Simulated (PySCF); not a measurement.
PySCF 2.14 output of an unrestricted PBE calculation on a single atom or ion in aug-cc-pwCVTZ-DK3 (11s10p8d5f1g, 125 functions), with scalar relativity by spin-free X2C-1e:

```
SCF conv_tol = 1e-09
number electrons alpha = 43  beta = 41
    J. P. Perdew, K. Burke, and M. Ernzerhof.,  Phys. Rev. Lett. 77, 3865 (1996)
    J. P. Perdew, K. Burke, and M. Ernzerhof.,  Phys. Rev. Lett. 78, 1396 (1997)
    J. P. Perdew, K. Burke, and M. Ernzerhof.,  Phys. Rev. Lett. 77, 3865 (1996)
    J. P. Perdew, K. Burke, and M. Ernzerhof.,  Phys. Rev. Lett. 78, 1396 (1997)
cycle= 1 E= -22870.4553535525  delta_E= -0.0289  |g|= 0.214  |ddm|= 1.67
cycle= 2 E= -22870.456589399  delta_E= -0.00124  |g|= 0.135  |ddm|= 0.421
cycle= 3 E= -22870.4573780704  delta_E= -0.000789  |g|= 0.0165  |ddm|= 0.143
cycle= 4 E= -22870.4574149159  delta_E= -3.68e-05  |g|= 0.00113  |ddm|= 0.0149
cycle= 5 E= -22870.4574152851  delta_E= -3.69e-07  |g|= 0.000156  |ddm|= 0.00341
cycle= 6 E= -22870.4574152936  delta_E= -8.56e-09  |g|= 2.01e-05  |ddm|= 0.000447
cycle= 7 E= -22870.4574152938  delta_E= -1.38e-10  |g|= 1.6e-06  |ddm|= 6.68e-05
converged SCF energy = -22870.4574152938  <S^2> = 2.0040271  2S+1 = 3.0026835
```

The run itself started from symmetry-adapted Hartree-Fock orbitals and held the occupation by maximum overlap, on a logarithmic radial grid, so the iterations belong to that start.

Task: Which element, charge and spin multiplicity is this?

Result: At⁺ (astatine, charge +1), multiplicity 3; the state was [Xe] 4f14 5d10 6s1 6p5, high-spin 3P determinant (an excited configuration).

Spin-orbit coupling, absent here, splits the open shell strongly.
